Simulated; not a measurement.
Computed with an electronic-structure code on PBE0-D4/def2-TZVP structures; ΔE is electronic, products minus reactants. CCSD(T)/CBS adds triple-zeta CCSD(T) − MP2 to the extrapolated MP2 energy (def2 sets, frozen cores). This one scheme is used for every species. DFT in def2-TZVPP. For Ge outer-core shells are correlated without core-valence functions, which leaves a few kJ/mol of doubt a bond. Scalar relativity is left out up to krypton. One conformer a species, not always the lowest.

`B[SiH2][GeH3]` + CH₃OH → `CO[SiH2][GeH3]` + BH₃  (cleavage of the Si–B bond)

CCSD(T)/CBS gives -88.8 kJ/mol.

Question: Another level gave -91.0 kJ/mol. Which?
A. PBE0-D4/def2-TZVPP
B. RPA@PBE/def2-TZVPP
C. PBE/def2-TZVPP
D. revPBE-D4/def2-TZVPP

Answer: B. RPA@PBE/def2-TZVPP -91.0, PBE -63.2, revPBE-D4 -68.5, PBE0-D4 -73.0 kJ/mol.

Question: What do rigid-rotor, harmonic-oscillator terms from PBE0-D4/def2-TZVP frequencies (298.15 K, 1 bar) make of the CCSD(T)/CBS value? (Best estimate.)

Answer: Computed: ΔZPE = -6.6 kJ/mol, ΔH = -94.0 kJ/mol, ΔS = -19 J/(mol·K), ΔG = -88.3 kJ/mol.

Largest T1 diagnostic among the species: 0.013.

Leaving LDA and LC-ωPBE aside and taking each functional with its dispersion term where it has one, the values, not all of them listed here, spread over 34.3 kJ/mol, from BHLYP-D4 to PBE-D4. In def2-TZVPP, CCSD(T) changes the Hartree–Fock value by +21.6 kJ/mol (the triples alone add +2.3 kJ/mol) and MP2 changes it by +13.4 kJ/mol. The D4 term adds −3.9 kJ/mol with B3LYP and −2.3 kJ/mol with PBE0; it sums over pairs of atoms, weighted by their polarisabilities, and B3LYP, whose exchange is more repulsive, gets the larger term.

B3LYP here is the variant with VWN-RPA as its local correlation; programs differ in this.

CCSD(T)/CBS has its own doubt, a few kJ/mol and more with outer-core shells, so smaller differences from it don't rank the levels.

Wall times of runs on species here (4 to 12 atoms): revPBE-D4/def2-TZVPP single point (4 runs), 0.5 to 2.9 s each; PBE-D4/def2-TZVPP single point (4 runs), 0.65 to 3.6 s each; BHLYP-D4/def2-TZVPP single point (4 runs), 0.4 to 4.5 s each; LC-wPBE/def2-TZVPP single point (2 runs), 3 to 3.6 s each; CCSD(T)/def2-TZVPP single point (4 runs), 0.85 s to 3.8 min each; PBE0-D4/def2-TZVP vibrational analysis (4 runs), 3.5 s to 2.8 min each. They ran on 2 to 4 threads of Arm Neoverse V1 (where recorded). Some hosts were shared, so the times are rough. The program was a development build.
